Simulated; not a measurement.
Reactions of CH5BS (`BCS`).

Isolated molecules relaxed with PBE0-D4/def2-TZVP; ΔE leaves out vibrations. CCSD(T)/CBS adds triple-zeta CCSD(T) − MP2 to the extrapolated MP2 energy (def2 sets, frozen cores). This one scheme is used for every species. Functionals use def2-TZVPP. One conformer a species, not always the lowest.

```
                                            reaction  PBE-D4 (kcal/mol)
                     `BCS` + `CCC` → `BCC(C)C` + H₂S               -3.1
                         `BCS` + `BS` → `BSCS` + BH₃               12.8
                  `BCS` + `CBCC` → `BB(C)CC` + CH₃SH                1.6
                       `BCS` + `OCF` → `FCOCS` + BH₃               21.0
    `BCS` + `C=C(O)[SiH3]` → `BOC(=C)[SiH3]` + CH₃SH              -32.7
`BCS` + `[SiH3]N[SiH3]` → `BN([SiH3])[SiH3]` + CH₃SH              -30.0
                `BCS` + `CC(O)F` → `BOC(C)F` + CH₃SH              -31.6
            `BCS` + `N[SiH2]F` → `BN[SiH2]F` + CH₃SH              -31.1
```

Problem. Give the CCSD(T)/CBS values in the same order. (Estimate.)

Solution. The calculation gave: -4.7, 12.3, 3.1, 20.0, -34.2, -30.3, -32.6, -31.5 kcal/mol.

Largest T1 diagnostic: 0.015, for `BS`.

Wall times of runs on species here (3 to 16 atoms): PBE-D4/def2-TZVPP single point (20 runs), 0.2 to 11 s each; PBE0-D4/def2-TZVP vibrational analysis (17 runs), 2.9 s to 4.3 min each. They ran on 2 to 4 threads of various AMD EPYC, Arm Neoverse and Intel Xeon processors (where recorded). Some hosts were shared, so the times are rough. The program was a development build.
